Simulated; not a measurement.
The thorium ion Th37+, configuration [Kr] 4d10 4f7. Method: scalar-relativistic Kohn-Sham, AM05, spin-polarised, spherical densities, finite nucleus; open shells are filled with parallel spins first (spin-orbit coupling, left out, can overturn this in heavy ions); Fermi nuclear charge, rms radius 5.7848 fm; computed with a radial shooting solver on a logarithmic mesh with Libxc functionals.

Radial electron density D(r) = 4 pi r^2 rho(r):

```
   r/bohr * D(r) (the largest magnitude, 173, reaches the edge; | marks zero)
0.0006267 |  *
0.0007966 |    *
 0.001013 |     *
 0.001298 |        *
  0.00165 |           *
 0.002097 |               *
 0.002666 |                   *
 0.003389 |                         *
 0.004343 |                              *
 0.005521 |                                   *
 0.007019 |                                       *
 0.008923 |                                        *
  0.01134 |                                       *
  0.01454 |                                    *
  0.01848 |                                   *
  0.02349 |                                      *
  0.02986 |                                              *
  0.03796 |                                                     *
  0.04865 |                                                      *
  0.06185 |                                               *
  0.07862 |                                           *
  0.09995 |                                                *
   0.1271 |                                                   *
   0.1615 |                                        *
    0.207 |                            *
   0.2631 |                             *
   0.3345 |                             *
   0.4252 |                 *
   0.5406 |     *
   0.6927 |*
   0.8806 *
    1.119 *
```

D(r) has 4 maxima, at r = 0.00899, 0.0438, 0.121, 0.301 bohr, and minima at 0.0179, 0.0780, 0.224 bohr, inside which lie 1.84, 10.96, 30.04 electrons.

Timing: the run behind this took 0.2 s (wall time) on one thread (processor not recorded).
